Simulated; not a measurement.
A set of 12 reactions (group exchange), with CCSD(T)/CBS values in kJ/mol:

| reaction | ΔE |
| --- | --- |
| `CCC(C(C)=O)C(C)=O` + CH₄ → `CC(=O)C(C)C(C)=O` + `CC` | 9.5 |
| `[SeH][SiH]([SeH])[SeH]` + `[AlH2][CH2]Cl` → `Cl[CH2][AlH][SeH]` + `[SeH][SiH2][SeH]` | -69.9 |
| `O[SiH](F)I` + `CN(C)[SiH2]O` → `CN([SiH2]O)[SiH](O)F` + `CI` | -17.6 |
| `C=NB(F)Br` + `O/C=C\I` → `C=NB(O)F` + `Br/C=C/I` | -43.6 |
| `B[S][AlH][NH2]` + `[AlH3]` → `[NH2][AlH][AlH2]` + `BS` | 98.7 |
| `N=C([SiH3])[SeH]` + `FC1C[SiH2]1` → `FC1([SeH])C[SiH2]1` + `N=C[SiH3]` | 15.1 |
| `C[Te][SiH](N)F` + `C=CF` → `C[Te]/C=C/F` + `N[SiH2]F` | 80.7 |
| `CB[Si](F)(F)F` + `CB[SiH3]` → `CB[SiH2]BC` + `F[SiH](F)F` | -9.3 |
| `C=CC(C)(F)Cl` + `[SiH3][SiH2]Br` → `C[SiH2][SiH2]Br` + `C=CC(F)Cl` | -18.1 |
| `B[SiH](C)BF` + CH₃SH → `CBF` + `B[SiH](C)S` | -155.0 |
| `F[SiH2]I` + `C=C(C)B(C)F` → `CB(F)[SiH2]F` + `C=C(C)I` | 172.0 |
| `[CH3][AlH][CH2]Br` + CH₃SH → `[CH3][AlH][CH2]S` + `CBr` | -19.3 |

Computed with an electronic-structure code on PBE0-D4/def2-TZVP structures; ΔE is electronic, products minus reactants. CCSD(T)/CBS adds triple-zeta CCSD(T) − MP2 to the extrapolated MP2 energy (def2 sets, frozen cores). This one scheme is used for every species. Double bonds are as drawn, so ΔE can hold a change between cis and trans. DFT in def2-TZVPP. B3LYP here is the variant with VWN-RPA as its local correlation; programs differ in this. Elements past krypton have def2 core potentials. For Br, I, Se, Te outer-core shells are correlated without core-valence functions, which leaves a few kJ/mol of doubt a bond. Scalar relativity is left out up to krypton. One conformer a species, not always the lowest. Close contacts that the SMILES don't draw, and that count in the energies: S···Al 2.50 Å in `[CH3][AlH][CH2]S`.

**Question.** Give the mean, mean absolute and largest difference (level minus CCSD(T)/CBS, kJ/mol) for: PBE-D4, r2SCAN-D4, B3LYP-D4, ωB97X-V, ωB97M-V, B2PLYP, r2SCAN, PBE0, B3LYP, MP2/def2-TZVPP, CCSD/def2-TZVPP, HF/CBS(def2), MP2/CBS(def2), CCSD/CBS(def2). (Best estimate.)

**Answer.** The calculation gave: 
```csv
level,mean,mean absolute,largest
PBE-D4,1.9,8.9,17.0
r2SCAN-D4,1.9,4.5,12.0
B3LYP-D4,1.8,3.4,7.0
ωB97X-V,1.9,2.7,7.5
ωB97M-V,2.1,3.3,7.8
B2PLYP,0.1,2.2,5.1
r2SCAN,1.7,4.7,11.9
PBE0,1.4,6.7,15.2
B3LYP,0.4,5.3,8.3
MP2/def2-TZVPP,-0.2,3.6,10.7
CCSD/def2-TZVPP,-1.3,2.0,-5.3
HF/CBS(def2),1.4,6.7,18.0
MP2/CBS(def2),1.3,3.9,14.7
CCSD/CBS(def2),0.2,1.6,3.3
```

The largest T1 diagnostic in the set is 0.015, for `BS` (customary mark 0.02).

CCSD(T)/CBS is a level of theory with its own doubt, and the functionals carry their triple-zeta basis error, so these figures describe this set and don't rank the functionals.

Wall times of runs on species here (4 to 21 atoms): PBE-D4/def2-TZVPP single point (47 runs), 0.3 to 15 s each on 2 to 5 threads, plus one NVIDIA H100 GPU for 3 of the runs; r2SCAN-D4/def2-TZVPP single point (47 runs), 0.6 to 13 s each on 2 to 5 threads, plus one NVIDIA H100 GPU for 3 of the runs; wB97M-V/def2-TZVPP single point (47 runs), 0.9 to 31 s each on 2 to 5 threads, plus one NVIDIA H100 GPU for 3 of the runs; PBE0-D4/def2-TZVP vibrational analysis (32 runs), 1.7 s to 5.8 min each on 2 to 4 threads. They ran on various AMD EPYC, Arm Neoverse and Intel Xeon processors (where recorded). Some hosts and some GPUs were shared with other jobs. The program was a development build.
